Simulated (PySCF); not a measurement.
cobalt atom (Co), quartet.

Here is a job for PySCF.
```python
from pyscf import gto, scf

mol = gto.Mole()
mol.atom = '''
    Co    0.00000000    0.00000000    0.00000000
'''
mol.basis = 'def2-svp'
mol.spin = 3
mol.verbose = 4
mol.build()

mf = scf.UHF(mol)
mf.kernel()
```

Task: What does this run give for the number of basis functions, total energy, dipole moment, HOMO energy?

Result: 
```yaml
number_of_basis_functions: 31
total_energy: -1381.127031 Ha
dipole_moment: 0.00 D
HOMO energy: -5.92 eV
```

These values belong to the state on which the SCF converged, an excited 3d⁸4s¹ quartet. The cobalt atom's ground state is a 3d⁷4s² quartet, so the spin setting alone doesn't select it.
